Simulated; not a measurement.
Gas-phase electronic energies from the program, PBE0-D4/def2-TZVP geometries. CBS: MP2 limit from def2 TZ/QZ plus the TZ coupled-cluster correction, frozen cores. Double bonds are as drawn, so ΔE can hold a change between cis and trans. Functionals use def2-TZVPP. B3LYP here is the variant with VWN-RPA as its local correlation; programs differ in this. Each species was taken in one conformer, which may not be the lowest.

`C/N=C(\C)[SiH3]` → `C/C(N)=C\[SiH3]`  (isomerisation)

(1) Is it downhill or uphill in electronic energy at CCSD(T)/CBS, and by how much? (Estimate.)

(2) What do these levels give: PBE0-D4, B3LYP-D4, B2PLYP, PBE, r2SCAN, PBE0, MP2/def2-TZVPP, SCS-MP2/def2-TZVPP, CCSD/def2-TZVPP, SCS-MP2/def2-QZVPP, HF/CBS(def2), CCSD/CBS(def2)? (Estimate.)

Largest T1 diagnostic among the species: 0.012.

Results:

(1) The calculation gave: Downhill: ΔE = -53.8 kJ/mol.

(2) The calculation gave: PBE0-D4 -62.0, B3LYP-D4 -55.1, B2PLYP -54.3, PBE -56.7, r2SCAN -61.9, PBE0 -61.7, MP2/def2-TZVPP -56.7, SCS-MP2/def2-TZVPP -49.8, CCSD/def2-TZVPP -51.1, SCS-MP2/def2-QZVPP -52.0, HF/CBS(def2) -55.1, CCSD/CBS(def2) -54.9 kJ/mol.

From PBE to PBE0 (25 % exact exchange), in def2-TZVPP and without D4, ΔE moves by −5.0 kJ/mol.

Wall times of runs on species here (14 atoms): PBE0-D4/def2-TZVPP single point (2 runs), 3.5 to 4.7 s each; MP2/def2-QZVPP single point (2 runs), 36 to 43 s each; PBE0-D4/def2-TZVP relaxation (2 runs), 36 to 54 s each; PBE0-D4/def2-TZVP vibrational analysis, 4.8 min. They ran on 4 threads of Arm Neoverse V1 (where recorded). Some hosts were shared, so the times are rough. The program was a development build.
